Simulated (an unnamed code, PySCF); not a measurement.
Gas-phase reaction R1 + R2 → P1 + P2, each structure at its B3LYP-D3(BJ)/def2-TZVP stationary point, reached from a drawn start (curvature not checked).
P1, C2H7GaO (SMILES [CH3][Ga]([CH3])[OH]) (charge 0, multiplicity 1):
```xyz
11

C      1.3894    -1.3185     0.2277
Ga     0.1709     0.2266     0.1546
C     -1.6384     0.4081    -0.6284
O      0.8725     1.6987     0.9457
H      2.2662    -1.0756     0.8263
H      0.8905    -2.1876     0.6601
H      1.7148    -1.5936    -0.7776
H     -1.6329     1.1685    -1.4120
H     -2.3485     0.7273     0.1369
H     -1.9900    -0.5294    -1.0586
H      0.3056     2.4752     0.9253
```
P2, CH4 (SMILES C) (charge 0, multiplicity 1):
```xyz
5

C      0.0000     0.0000     0.0000
H     -0.7115    -0.2840    -0.7743
H      0.1159     1.0830     0.0070
H     -0.3673    -0.3321     0.9701
H      0.9629    -0.4669    -0.2028
```
R1: C3H9Ga (SMILES [CH3][Ga]([CH3])[CH3]), charge 0, multiplicity 1.
R2: H2O (SMILES O), charge 0, multiplicity 1.

P less R. No zero-point or thermal terms; no spin–orbit coupling. One arrangement of each flexible species, with no search for the lowest.

Frozen-core correlation throughout. In cc and def2 sets filled d and f shells under p-block atoms count as core. CBS(a, b) extrapolates the correlation energy as X⁻³ and adds the Hartree–Fock energy of set b.

Codes used: unnamed code; PySCF for the D3/D4 terms. Each number belongs to the level named beside it.

| level | reaction energy (kJ/mol) |
|---|---|
| revPBE-D4/def2-TZVPP | -91.0 |
| r2SCAN-D3(BJ)/def2-TZVPP | -99.0 |
| CAM-B3LYP/def2-TZVPP | -101.7 |
| B2PLYP/def2-TZVPP | -104.2 |
| MP2/cc-pVQZ | -106.6 |
| SCS-MP2/cc-pVTZ | -111.0 |
| CCSD(T)/cc-pVTZ | -105.5 |
| CCSD(T)/cc-pVQZ | (withheld) |
| CCSD(T)/CBS(cc-pVTZ, cc-pVQZ) | (withheld) |

### Question
Some entries are withheld; supply them.

### Answer

- CCSD(T)/cc-pVQZ, reaction energy (kJ/mol): -103.5
- CCSD(T)/CBS(cc-pVTZ, cc-pVQZ), reaction energy (kJ/mol): -102.8
